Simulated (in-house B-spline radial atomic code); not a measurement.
Configurations of Lv, with energies counted from [Rn] 5f14 6d10 7s2 7p4. Level of theory: Dirac-Hartree-Fock, average of configuration, Fermi nucleus of rms radius 6.12259 fm; calculated with a radial B-spline atomic code at the basis-set limit. Energies include first-order Breit, QED and recoil terms.

Occupations are held fixed; configurations that lie above the ionisation limit could autoionise.

| configuration | E - E(ref) (eV) | highest orbital | its <r> (bohr) |
| --- | --- | --- | --- |
| [Rn] 5f14 5g1 6d10 7s2 7p3 | 8.2155 | 5g7/2 | 27.5 |
| [Rn] 5f14 6d10 7s2 7p3 11d1 | 8.4739 | 11d5/2 | 68.43 |
| [Rn] 5f14 6d9 7s2 7p5 | 20.727 | 7p3/2 | 3.174 |
| [Rn] 5f14 6d10 6f1 7s1 7p4 | 24.912 | 6f5/2 | 17.89 |
| [Rn] 5f14 6d9 7s2 7p4 9s1 | 29.047 | 9s1/2 | 13.75 |
| [Rn] 5f13 6d10 7s2 7p4 11s1 | 133.22 | 11s1/2 | 37.88 |
| [Xe] 4f14 5d9 5f14 6s2 6p6 6d10 6f1 7s2 7p4 | 373.52 | 6f5/2 | 17.91 |

(1) Order these further configurations by energy, lowest first.
A. [Rn] 5f14 6d10 7s2 7p3 8d1
B. [Rn] 5f13 6d10 7s2 7p4 7d1
C. [Rn] 5f13 6d10 7s2 7p4 7g1
D. [Xe] 4f14 5d9 5f14 6s2 6p6 6d10 7s2 7p4 8f1
E. [Rn] 5f14 6d10 7s2 7p3 9d1

(2) How far above the reference does [Rn] 5f14 6d9 7s2 7p4 11s1 lie?

(3) How far above the reference does [Rn] 5f14 6d10 7s2 7p3 10s1 lie?

(4) How far above the reference does [Rn] 5f13 5g1 6d10 7s2 7p4 lie?

Results:

(1) A (7.8658 eV), E (8.193 eV), B (132.12 eV), C (133.48 eV), D (374 eV).

(2) 30.02 eV; its least bound orbital is 11s1/2 with <r> = 37.98 bohr.

(3) 7.9311 eV; its least bound orbital is 10s1/2 with <r> = 24.8 bohr.

(4) 133.22 eV; its least bound orbital is 5g7/2 with <r> = 27.5 bohr.

Timing: 16 timed runs behind this needed 2 to 9.5 s of wall time each (median 6 s), on one thread (processor not recorded).
